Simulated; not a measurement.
Reactions of C4H10BN (`BN(C=C)CC`).

Computed with an electronic-structure code on PBE0-D4/def2-TZVP structures; ΔE is electronic, products minus reactants. CBS: MP2 limit from def2 TZ/QZ plus the TZ coupled-cluster correction, frozen cores. This one scheme is used for every species. Functionals use def2-TZVPP. Triplets are unrestricted, without spin–orbit coupling. One conformer a species, not always the lowest.

```json
{"reaction": "`BN(C=C)CC` + H₂ → `BN(C)C=C` + CH₄", "CCSD(T)/CBS(def2) (kJ/mol)": "-65"}
{"reaction": "`BN(C=C)CC` + `CCl` → `C=CCCl` + `BNCC`", "CCSD(T)/CBS(def2) (kJ/mol)": "-6"}
{"reaction": "`BN(C=C)CC` → `BN(C)C=C` + `[CH2]` (triplet)", "CCSD(T)/CBS(def2) (kJ/mol)": "439"}
{"reaction": "`BN(C=C)CC` + `FB[SiH3]` → `C=C[SiH2]BF` + `BNCC`", "CCSD(T)/CBS(def2) (kJ/mol)": "-30"}
{"reaction": "`BN(C=C)CC` + `COC(O)S` → `BSC(O)OC` + `C=CNCC`", "CCSD(T)/CBS(def2) (kJ/mol)": "?"}
```

Fill in the missing values. (Estimate.)

The calculation gave: `BN(C=C)CC` + `COC(O)S` → `BSC(O)OC` + `C=CNCC`: +47.2 kJ/mol.

Largest T1 diagnostic: 0.014, for `FB[SiH3]`.

Wall times of runs on species here: PBE0-D4/def2-TZVP vibrational analysis (10 runs), 0.15 s to 5.8 min each. They ran on 2 to 4 threads of various AMD EPYC, Arm Neoverse and Intel Xeon processors (where recorded). Some shared hosts; development build.
